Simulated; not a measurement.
Species: the titanium ion Ti4+. Configuration: [Ne] 3s2 3p5 3d1 (not the ground configuration).

All-electron calculation, Dirac Kohn-Sham, LDA (Slater exchange, Perdew-Wang correlation), spin-unpolarised, spherical densities, finite nucleus; open shells fill j = l - 1/2 first; Fermi nuclear charge, rms radius 3.5921 fm. Program: a radial shooting solver on a logarithmic mesh with Libxc functionals.

Energy parts (Ry):
part                       energy
total                 -1694.00338
kinetic                1709.87975
electron-nucleus      -3961.40694
Hartree                 634.41977
exchange-correlation    -76.89596

Orbitals (lengths in bohr, moments of r in powers of bohr):
[
 {"orbital": "1s1/2", "occ.": "2", "eigenvalue (Ry)": "-361.1516", "<r^2>": "0.006538"},
 {"orbital": "2s1/2", "occ.": "2", "eigenvalue (Ry)": "-43.56504", "<r^2>": "0.1253"},
 {"orbital": "2p1/2", "occ.": "2", "eigenvalue (Ry)": "-37.13574", "<r^2>": "0.1026"},
 {"orbital": "2p3/2", "occ.": "4", "eigenvalue (Ry)": "-36.71170", "<r^2>": "0.1043"},
 {"orbital": "3s1/2", "occ.": "2", "eigenvalue (Ry)": "-8.41244", "<r^2>": "1.090"},
 {"orbital": "3p1/2", "occ.": "2", "eigenvalue (Ry)": "-6.66914", "<r^2>": "1.212"},
 {"orbital": "3p3/2", "occ.": "3", "eigenvalue (Ry)": "-6.61418", "<r^2>": "1.228"},
 {"orbital": "3d3/2", "occ.": "1", "eigenvalue (Ry)": "-3.91634", "<r^2>": "1.566"},
 {"orbital": "3d5/2", "occ.": "0", "eigenvalue (Ry)": "-3.91064", "<r^2>": "1.571"},
 {"orbital": "4s1/2", "occ.": "0", "eigenvalue (Ry)": "-2.75209", "<r^2>": "6.288"},
 {"orbital": "4p1/2", "occ.": "0", "eigenvalue (Ry)": "-2.27842", "<r^2>": "7.641"},
 {"orbital": "4p3/2", "occ.": "0", "eigenvalue (Ry)": "-2.26753", "<r^2>": "7.709"},
 {"orbital": "4d3/2", "occ.": "0", "eigenvalue (Ry)": "-1.58122", "<r^2>": "11.64"},
 {"orbital": "4d5/2", "occ.": "0", "eigenvalue (Ry)": "-1.58001", "<r^2>": "11.66"},
 {"orbital": "4f5/2", "occ.": "0", "eigenvalue (Ry)": "-1.13919", "<r^2>": "15.35"},
 {"orbital": "4f7/2", "occ.": "0", "eigenvalue (Ry)": "-1.13913", "<r^2>": "15.36"}
]

The highest occupied level is 3d3/2 at -53.284 eV. The electron density at the nucleus is 8445 e/bohr^3. Summed over all electrons, <r^2> = 10.74 bohr^2, which gives a Langevin (diamagnetic) susceptibility term of -8.51 x 10^-6 cm^3/mol. The density falls to 0.001 e/bohr^3 at r = 2.60 bohr.

Time and hardware: the run behind this needed 0.08 s of wall time on one thread (processor not recorded).
